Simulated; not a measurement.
A nudged elastic band was laid between two geometries of CH₅BNO (9 atoms, charge 1, multiplicity 1).

Level of theory: RKS r2SCAN/6-31G.

```
movable images  : 6
climbing image  : no
spring          : 5.0 eV/Å²
optimiser       : quadratic models (default)
start path      : through a guess of the saddle point
force threshold : 0.05 eV/Å
iteration limit : 60
end points      : relaxed
```

Image 0:

```xyz
9
Properties=species:S:1:pos:R:3
B -0.077 1.016 -0.914
N 0.505 -0.256 -0.438
C 0.183 -0.921 0.673
O -0.715 -0.558 1.542
H 0.337 1.460 -1.925
H -0.927 1.525 -0.255
H 1.235 -0.695 -1.001
H 0.677 -1.852 0.930
H -1.218 0.281 1.389
```

Image 7:

```xyz
9
Properties=species:S:1:pos:R:3
B -0.085 1.015 -0.900
N 0.673 -0.238 -0.686
C 0.668 -1.179 0.264
O -0.406 -0.753 1.313
H 0.159 1.644 -1.868
H -0.905 1.341 -0.100
H 1.367 -0.477 -1.401
H -0.476 -1.393 2.051
H -0.996 0.040 1.328
```

Task: Which bonds break or form, and what moves?

Result: Bonds broken: C3–H8. Bonds formed: O4–H8.

Task: What energy profile does the band end with?

Result: The forces met the threshold. The highest image is number 4 of 0 to 7, 386.2 kJ/mol above the first end and 118.7 kJ/mol above the last; the last end lies 267.5 kJ/mol above the first. Neighbouring images differ by up to 1.8 eV, so the band resolves the path poorly. No image climbed, so the highest image needn't sit at the top of the path. The orbitals stay closed-shell, which can raise the energy where a bond breaks towards radicals; this wasn't checked here. Limits of this set-up: no polarisation functions.

| image | path coordinate (Å) | energy (kJ/mol) | C3–H8 (Å) | O4–H8 (Å) |
| --- | --- | --- | --- | --- |
| 0 | 0.00 | 0.0 | 1.09 | 2.00 |
| 1 | 0.33 | 34.3 | 1.09 | 1.83 |
| 2 | 0.67 | 152.7 | 1.13 | 1.60 |
| 3 | 1.00 | 326.6 | 1.27 | 1.36 |
| 4 | 1.33 | 386.2 | 1.49 | 1.12 |
| 5 | 1.66 | 312.0 | 1.78 | 0.99 |
| 6 | 2.00 | 272.8 | 2.05 | 0.98 |
| 7 | 2.33 | 267.5 | 2.13 | 0.98 |

Task: What is the geometry of the highest image?

Result: 
```xyz
9
Properties=species:S:1:pos:R:3:forces:R:3
B -0.065 1.056 -0.969 -0.01 0.04 -0.03
N 0.625 -0.215 -0.639 0.02 0.10 -0.13
C 0.468 -1.021 0.384 0.36 -0.14 -0.35
O -0.528 -0.683 1.407 0.21 -0.21 -0.07
H 0.262 1.588 -1.969 -0.02 0.05 -0.02
H -0.892 1.454 -0.216 -0.01 0.00 0.01
H 1.345 -0.569 -1.273 0.01 0.09 -0.11
H -0.011 -1.640 1.655 -0.69 0.32 0.63
H -1.204 0.028 1.620 0.13 -0.26 0.08
```

The band took 11 iterations and of the order of 70 core-seconds.

Run time: 70 s on 1 thread of AMD EPYC 9R45 96-Core Processor (Zen 5) (shared host), peak memory 0.13 GiB.
